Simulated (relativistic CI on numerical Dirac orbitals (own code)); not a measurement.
## Calculated levels, Mc CVIII

These numbers are calculated, not measured: Dirac-Coulomb-Breit CI, separate exchange-only KLI orbitals for each configuration, model QED (radiative potential, 1s self-energy scaled to tabulated hydrogen-like ionisation energies up to Z = 110 and extrapolated), unscaled Slater integrals (own radial code, finite nucleus).

Configurations in the expansion (outside the closed core 1s2): 2s2.2p4, 2s.2p5, 2p6, 2s2.2p3.3s, 2s2.2p3.3p, 2s2.2p3.3d, 2p5.3s, 2s.2p4.3s, 2p5.3p, 2s2.2p3.4s, 2p5.3d, 2s2.2p3.4p, 2s2.2p2.3s2, 2s.2p4.3p, 2s2.2p3.4d, 2s2.2p3.4f. Levels of other configurations are missing.

The lowest level is 2s2.2p4 3P_2, with 67 % of that term; Hund's rules for 2s2.2p4 give 3P with J = 2, in agreement.

```csv
No.,Configuration,Term,J,E (10³ cm⁻¹),%,Next component (%),Lifetime (s)
1,2s2.2p4,3P,2,0,67,33 1D,
2,2s2.2p4,1S,0,1002,66,34 3P,2.36e-03
3,2s2.2p4,3P,1,104483,100,,5.30e-14
4,2s2.2p4,1D,2,104542,67,33 3P,1.13e-13
5,2s.2p5,3P°,2,110295,100,,7.58e-16
6,2s.2p5,1P°,1,111697,66,34 3P°,3.17e-16
7,2p3(2P°).3s,3P°,2,157294,50,23 5S°,7.92e-16
8,2p3(2P°).3s,1P°,1,157443,33,28 3D°,3.40e-16
9,2p3(2P°).3p,3D,2,159065,26,22 1D,3.39e-14
10,2p3(2P°).3p,3P,1,159094,33,19 5P,4.47e-14
11,2p3(2P°).3p,3D,3,189314,52,23 5P,4.46e-15
12,2p3(4S°).3p,3P,1,189339,34,29 1P,4.47e-15
13,2p3(2P°).3p,3P,2,189790,46,22 1D,4.44e-15
14,2p3(2D°).3p,3P,0,190227,67,33 1S,3.78e-15
15,2p3(2P°).3d,3D°,2,190950,33,28 3F°,7.85e-16
16,2p3(2P°).3d,3F°,3,191027,27,24 1F°,1.59e-15
17,2p3(2P°).3d,3D°,1,191122,37,27 3P°,3.60e-16
18,2p3(2P°).3d,3P°,0,191276,66,23 5D°,6.33e-15
19,2p3(2P°).3d,3F°,4,196554,53,23 5D°,1.85e-13
20,2p3(4S°).3d,3D°,2,196729,33,28 3P°,1.55e-16
21,2p3(2P°).3d,3D°,3,196901,49,20 1F°,6.87e-17
22,2p3(2P°).3d,1P°,1,197139,31,30 3D°,1.01e-16
23,2s2.2p4,3P,0,210342,66,33 1S,1.64e-14
24,2s.2p5,3P°,0,215375,100,,3.73e-16
25,2s.2p5,3P°,1,215682,66,34 1P°,3.67e-16
26,2p6,1S,0,222746,99,,1.87e-16
27,2p3(2P°).4s,3P°,2,243779,50,23 5S°,8.03e-16
28,2p3(2P°).4s,1P°,1,243828,33,28 3D°,5.42e-16
29,2p3(2P°).4p,3D,2,244478,26,22 1D,9.89e-16
30,2p3(2P°).4p,3P,1,244491,33,19 5P,9.84e-16
```

Energies count from the lowest computed level; ° marks odd parity; lifetimes are radiative, by E1, M1, E2, M2 decay to levels of this space only. Percentages are summed over parent terms; the parents shown are those of the largest component, closed shells are left out there.

The mean weight of the leading LS term, summed over parents, in these 30 levels is 54 %, and that of the leading jj configuration (from the same eigenvectors) 100 %, so jj coupling describes them better and the LS labels are nominal.

At this charge energies of transitions that change n are usually good to better than 1 %, and those within a shell (Δn = 0) to a few per cent.

LS names give the leading component of a level, which can be under half, so a name can repeat, a term be missing and a line seem to break the LS rules.

The calculation behind this needed 1.4 s of wall time on one thread (processor not recorded).
